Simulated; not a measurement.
A run on `C[NH][Ti]([Cl])([Cl])[Cl]` with other settings.

```yaml
crystal:
  periodic: [false, false, false]
  atoms:
    - {symbol: C, position_ang: [0.633377, -1.226805, 0.553875]}
    - {symbol: N, position_ang: [0.405649, 0.200753, 0.515026]}
    - {symbol: Ti, position_ang: [-0.690056, 1.066893, -0.666101]}
    - {symbol: Cl, position_ang: [-2.703150, 0.223488, -0.422477]}
    - {symbol: Cl, position_ang: [0.035913, 0.600993, -2.685791]}
    - {symbol: Cl, position_ang: [-0.580285, 3.192967, -0.179385]}
    - {symbol: H, position_ang: [0.050876, -1.720281, -0.226536]}
    - {symbol: H, position_ang: [1.688189, -1.462876, 0.381339]}
    - {symbol: H, position_ang: [0.326026, -1.649195, 1.515760]}
    - {symbol: H, position_ang: [0.916561, 0.722863, 1.217191]}
basis:
  gaussian: {orbitals: aug-pcseg-2}
hamiltonian: {xc: {name: r2SCAN}, dispersion: rvv10}
scf: {lower_state_search: off}
output: {forces: true}
```

```sh
$ dft run in.yaml --threads 4 --pin off --events-out ev --progress --plain --max-ram 11315MiB
```

Output, abridged:

```
Functional definition: r2SCAN+rVV10
2082 factors; their error is unknown
mean field evaluation 1: about -63262.4291 eV, gradient 8.2e1 eV
mean field evaluation 2: about -63151.5225 eV, gradient 1.9e2 eV
mean field evaluation 4: about -63274.5720 eV, gradient 3.6e1 eV
mean field evaluation 8: about -63277.3461 eV, gradient 6.0e-1 eV
mean field evaluation 16: about -63277.2888 eV, gradient 4.1e-3 eV
mean field -63277.28876080 eV, -2325.3974710727 hartree, gradient 4.5e-6 eV, S^2 0.000000; 0 other end points of the search recorded, 0 dependent functions left out
reference -63277.28879234 eV, -2325.3974722317 hartree; 45, 45 occupied and 370, 370 virtual orbitals, 2082 factors
Total energy: -63277.28879234 eV, -2325.3974722317 hartree
Atom 0 at     0.633377    -1.226805     0.553875 Å, force     0.026368    -0.191777     0.000208 eV/Å
Atom 1 at     0.405649     0.200753     0.515026 Å, force     0.203472    -0.053256     0.237523 eV/Å
Atom 2 at    -0.690056     1.066893    -0.666101 Å, force    -0.155787     0.154386    -0.162459 eV/Å
Atom 3 at    -2.703150     0.223488    -0.422477 Å, force    -0.192563    -0.086613     0.026098 eV/Å
Atom 4 at     0.035913     0.600993    -2.685791 Å, force     0.072988    -0.050155    -0.193697 eV/Å
Atom 5 at    -0.580285     3.192967    -0.179385 Å, force     0.009690     0.188914     0.043159 eV/Å
Atom 6 at     0.050876    -1.720281    -0.226536 Å, force     0.010451     0.025990     0.016401 eV/Å
Atom 7 at     1.688189    -1.462876     0.381339 Å, force    -0.017312    -0.003852     0.009410 eV/Å
Atom 8 at     0.326026    -1.649195     1.515760 Å, force     0.012426     0.000204    -0.015730 eV/Å
Atom 9 at     0.916561     0.722863     1.217191 Å, force     0.030267     0.016159     0.039086 eV/Å
Dipole moment:     0.455864    -0.327508     0.496945 e Å
Checks for a lower state left out: stability, starts, cluster_reference, orbital_swaps, neighbouring_geometries, increment
```

It took 19 s on 4 threads of an Arm Neoverse V2 on a shared host, with 1.2 GiB of host memory at the peak.
